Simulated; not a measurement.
Two isomers of C3H6BF: A = `FC1BCC1`, B = `C=C(F)BC`.

Isolated molecules relaxed with PBE0-D4/def2-TZVP; ΔE leaves out vibrations. CCSD(T)/CBS adds triple-zeta CCSD(T) − MP2 to the extrapolated MP2 energy (def2 sets, frozen cores). DFT in def2-TZVPP. B3LYP here is the variant with VWN-RPA as its local correlation; programs differ in this. One conformer a species, not always the lowest.

Task: Which is lower in electronic energy at CCSD(T)/CBS, and by how much? (Estimate.)

Result: Computed: B, by 14.0 kcal/mol.

Task: Give E(B) − E(A) in kcal/mol with HF/def2-TZVPP, ωB97M-V, r2SCAN-D4, B3LYP, CCSD(T)/def2-TZVPP, B2PLYP, MP2/def2-TZVPP. (Estimate.)

Result: The calculation gave: HF/def2-TZVPP -20.3, ωB97M-V -13.0, r2SCAN-D4 -14.0, B3LYP -18.6, CCSD(T)/def2-TZVPP -14.3, B2PLYP -16.6, MP2/def2-TZVPP -11.7. None reverses the order clearly.

Largest T1 diagnostic: 0.012.

In def2-TZVPP, CCSD(T) changes the Hartree–Fock value by +6.0 kcal/mol (the triples alone add +0.1 kcal/mol) and MP2 changes it by +8.6 kcal/mol. From PBE to PBE0 (25 % exact exchange), in def2-TZVPP and without D4, E(B) − E(A) moves by +2.0 kcal/mol.

Wall-clock times of runs on species here (11 atoms): PBE0-D4/def2-TZVPP single point (2 runs), 1.1 to 2.3 s each; CCSD(T)/def2-TZVPP single point (2 runs), 29 s to 1.9 min each. They ran on 4 threads of Arm Neoverse V1 or Intel Xeon 6975P-C. The hosts were shared, and the program was a development build.
